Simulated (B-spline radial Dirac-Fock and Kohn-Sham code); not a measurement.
## X-ray lines that fill the 3d5/2 vacancy in Cm⁵⁺

System: the Cm⁵⁺ ion in the configuration 1s2 2s2 2p6 3s2 3p6 3d10 4s2 4p6 4d10 4f14 5s2 5p6 5d10 5f5 6s2 6p6, inside a Watson sphere of charge -5 and radius 2.7 Å (a model of the Madelung potential; inside it an electron's potential energy is raised by 26.7 eV).

These are calculated numbers from an atomic code on a B-spline grid; the model is a relativistic independent-particle model: LDA orbitals of the hole state, radiative multipoles to third order, Auger rates from the Coulomb interaction with a continuum orbital, Dirac-Fock energies.

```csv
line,multipole,energy (eV),width (meV),share (%)
Mζ1 (M5-N3),E1,2798.9,5.78,2.63
Mα2 (M5-N6),E1,3524.2,9.91,4.50
Mα1 (M5-N7),E1,3538.2,194,88.2
M5-O3,E1,3772.1,1.40,0.637
M5-P3,E1,4005.7,0.278,0.126
M5-O6,E1,4015.9,0.414,0.188
M5-O7,E1,4017.4,8.12,3.69
```

The listed lines hold 100.0 % of the radiative rate. The radiative width is 0.220 eV in the length form and 0.221 eV in the velocity form; the two differ because the transition energies are not eigenvalue differences of the potential that gave the orbitals.
